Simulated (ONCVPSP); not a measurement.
Np (Z = 93), ONCV: configuration errors across variants

```json
{
  "Element": "Np",
  "Generator": "ONCVPSP 4.0.1",
  "Type": "optimised norm-conserving Vanderbilt (ONCV)",
  "Functional": "LDA (Perdew-Zunger)",
  "Relativity": "non-relativistic",
  "Frozen core": "[Xe] 4f14 5d10",
  "Valence charge": "15",
  "Reference configuration": "5f4 6s2 6p6 6d1 (charge +2)",
  "Partial waves": "6s: rc 2.40 bohr, ncon 4, nbas 7, qcut 5.4 1/bohr, 2 projectors, debl 3.2 Ha; 6p: rc 3.10 bohr, ncon 4, nbas 7, qcut 4.1 1/bohr, 2 projectors, debl 2.8 Ha; 6d: rc 3.85 bohr, ncon 4, nbas 9, qcut 4.2 1/bohr, 2 projectors, debl 1.8 Ha; 5f: rc 1.85 bohr, ncon 5, nbas 9, qcut 9.1 1/bohr, 2 projectors, debl 3.3 Ha",
  "Local potential": "polynomial inside 1.70 bohr (lpopt 5, dvloc0 2 Ha)",
  "Core correction": "Teter function, fcfact 2.25, rcfact 1.4"
}
```

In the s channel the program set the typed energies aside and used -1.811, 0.050 Ha. In the p channel the program set the typed energies aside and used -1.290, 0.050 Ha.

All-electron excitation energies from the reference (eV): (1) 5f4 6s2 6p6 6d1 7s2 -16.472; (2) 5f4 6s2 6p6 6d1 7s1 -10.619; (3) 5f4 6s2 6p6 6d0 19.484; (4) 5f3 6s2 6p6 6d2 7s2 -7.564.

A true bound ghost makes a file unfit for plane-wave use even where its test errors are small: the radial tests pick states by their node count and pass the ghost by.

Errors AE − PS in meV (a dash: test not solved or not reliable):

| change | (1) | (2) | (3) | (4) | bound ghosts | GHOST(+) flags above zero |
| --- | --- | --- | --- | --- | --- | --- |
| base | -0.1 | +0.1 | +4.2 | +62 | none | s |
| f: rc 1.28; local potential polynomial inside 1.28 bohr (lpopt 5, dvloc0 2 Ha) | 0.0 | +0.2 | +4.8 | +8.3 | s, p | none |
| f: rc 1.6; local potential polynomial inside 1.60 bohr (lpopt 5, dvloc0 2 Ha) | -1.9 | -0.6 | +4.0 | – | s | p |
| f: rc 2 | -0.1 | +0.1 | +4.4 | +100 | none | s |
| f: rc 2.24 | -0.2 | 0.0 | +4.7 | +176 | none | s |
| f: rc 2.38 | -0.2 | +0.1 | +4.9 | +225 | none | s |
| f: rc 2.7 | -0.3 | 0.0 | +4.9 | +346 | none | s |

Task: Give the same row for: f: rc 1.8.

Result: -0.1, +0.1, +4.2, +50; bound ghosts: none; GHOST(+) flags above zero: s.

Timing: 8 timed runs behind this took 5.5 to 5.9 s of wall time each (median 5.8 s), on one thread (processor not recorded).
